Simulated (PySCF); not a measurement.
Ga2(mu-F)2(F)4 (F6Ga2), SMILES [F][Ga]([F])[F].[F][Ga]([F])[F] (of the two monomers; the molecule is their bridged dimer), neutral, multiplicity 1. Atoms are numbered in the order given.

```xyz
8

Ga     0.0000     0.0000     1.4740
Ga     0.0000     0.0000    -1.4740
F     -1.2246     0.0000     0.0000
F      0.0000    -1.5481     2.2489
F      0.0000     1.5481     2.2489
F      1.2246     0.0000     0.0000
F      0.0000    -1.5481    -2.2489
F      0.0000     1.5481    -2.2489
```

Geometry optimised at B3LYP-D3(BJ)/def2-SVP. The isomer is the one that the SMILES or the coordinates give; other isomers of the formula were not compared.

All values below come from PySCF with TDA-PBE/def2-SVPD.

Vertical excitations.  State labels are in the subgroup D2h.

```json
[
 {"state": "S1", "symmetry": "B3g", "energy (eV)": "6.21", "λ (nm)": "200", "f": "0.000", "main pairs": "HOMO→LUMO 99 %"},
 {"state": "S2", "symmetry": "B2u", "energy (eV)": "6.21", "λ (nm)": "200", "f": "0.006", "main pairs": "HOMO−1→LUMO 99 %"},
 {"state": "S3", "symmetry": "B1g", "energy (eV)": "6.27", "λ (nm)": "198", "f": "0.000", "main pairs": "HOMO−2→LUMO 100 %"},
 {"state": "S4", "symmetry": "Au", "energy (eV)": "6.29", "λ (nm)": "197", "f": "0.000", "main pairs": "HOMO−3→LUMO 100 %"},
 {"state": "S5", "symmetry": "B1u", "energy (eV)": "6.45", "λ (nm)": "192", "f": "0.091", "main pairs": "HOMO−4→LUMO 98 %"},
 {"state": "S6", "symmetry": "B2g", "energy (eV)": "6.47", "λ (nm)": "192", "f": "0.000", "main pairs": "HOMO−6→LUMO 100 %"},
 {"state": "T1", "symmetry": "B3g", "energy (eV)": "6.02", "λ (nm)": "206", "f": "0", "main pairs": "HOMO→LUMO 99 %"},
 {"state": "T2", "symmetry": "B2u", "energy (eV)": "6.02", "λ (nm)": "206", "f": "0", "main pairs": "HOMO−1→LUMO 99 %"}
]
```
Triplets are in the Tamm–Dancoff approximation.
